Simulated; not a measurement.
The numbers below are computed, except where a source is named.
All-electron atom: Es II in [Rn] 5f11 7s1. Level of theory: Dirac Kohn-Sham, BLYP, spin-unpolarised, spherical densities, point nucleus; open shells fill j = l - 1/2 first (a radial shooting solver on a logarithmic mesh with Libxc functionals).

Radial electron density D(r) = 4 pi r^2 rho(r):

r (bohr)   D(r) (e/bohr)
0.0005966          18.81
0.0007001          22.98
0.0008216          27.97
0.0009565          33.58
0.001122           40.52
0.001317           48.60
0.001546           57.90
0.001814           68.44
0.002129           80.14
0.002498           92.85
0.002931           106.2
0.003413           119.1
0.004005           132.1
0.0047             143.7
0.005515           153.0
0.006472           159.0
0.007595           161.0
0.008913           158.9
0.01046            153.5
0.01218            146.9
0.01429            141.0
0.01677            139.3
0.01968            144.4
0.02309            156.6
0.0271             173.3
0.0318             188.4
0.03732            195.2
0.04344            190.3
0.05098            176.0
0.05983            162.0
0.07021            159.8
0.08239            172.5
0.09669            189.0
0.1135             190.9
0.1332             169.9
0.155              141.0
0.1819             124.6
0.2135             131.5
0.2505             143.3
0.294              134.9
0.345              103.9
0.4048             70.77
0.4751             53.57
0.5531             50.15
0.649              48.02
0.7616             40.96
0.8938             31.47
1.049              23.42
1.231              17.48
1.444              12.62
1.695              8.369
1.973              5.126
2.316              2.798
2.718              1.470
3.189             0.7962
3.742             0.4491
4.392             0.2442
5.154             0.1155
6.048            0.04370
7.041            0.01338
8.262           0.002799
9.696          0.0004019

D(r) has 4 maxima, at r = 0.00759, 0.0376, 0.106, 0.259 bohr, and minima at 0.0162, 0.0664, 0.186 bohr, inside which lie 2.12, 10.80, 30.26 electrons.

Cost: the calculation behind this needed 0.22 s of wall time on one thread of Arm Neoverse V2. The host was shared with other jobs.
